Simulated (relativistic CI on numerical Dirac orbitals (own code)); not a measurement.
## Slater and spin-orbit integrals, Ac LXIII

These numbers are calculated, not measured: Dirac-Coulomb-Breit CI, orbitals from a KLI potential per configuration, model QED, unscaled Slater integrals (own radial code, finite nucleus).

Slater integrals F^k, G^k are unscaled and averaged over j, outside the closed core [Ne]; ζ comes from projecting the Hamiltonian with its Breit term on Σ l·s of the shell.

- 3s2.3p6.3d9: ζ(3d) = 521600 cm⁻¹; <r>(3d) = 0.1384, <r^2>(3d) = 0.02223 (bohr units).
- 3s2.3p5.3d10: ζ(3p) = 4.2166e+06 cm⁻¹; <r>(3p) = 0.1523, <r^2>(3p) = 0.02702 (bohr units).
- 3s2.3p6.3d8.4s: F^2(3d,3d) = 740110, F^4(3d,3d) = 477700, ζ(3d) = 527620, G^2(3d,4s) = 81589 cm⁻¹; <r>(3d) = 0.1377, <r^2>(3d) = 0.02201, <r>(4s) = 0.2938, <r^2>(4s) = 0.09741 (bohr units).

Problem. Give the Racah parameters of the d shell in 3s2.3p6.3d8.4s.

Solution. B = F²/49 − 5F⁴/441 = 9688 cm⁻¹ and C = 35F⁴/441 = 37913 cm⁻¹.

Averages of the first 10 configurations, taken without configuration mixing, which lowers the lowest level and can move excited configurations by several eV; other configurations of the list can lie among them:

```csv
Configuration,Parity,States,Average energy above the lowest level (eV)
3s2.3p6.3d9,even,10,65.2
3s2.3p5.3d10,odd,6,918.6
3s.3p6.3d10,even,2,1767.0
3s2.3p6.3d8.4s,even,90,2689.0
3s2.3p6.3d8.4p,odd,270,3010.6
3s2.3p4.3d10.4s,even,30,4383.4
3s2.3p6.3d8.4d,even,450,3332.4
3s2.3p5.3d9.4s,odd,120,3531.0
3s2.3p4.3d10.4p,odd,90,4705.7
3s2.3p6.3d8.4f,odd,630,3564.2
```

Time and hardware: the run behind this took 0.72 s of wall time on one thread (processor not recorded).
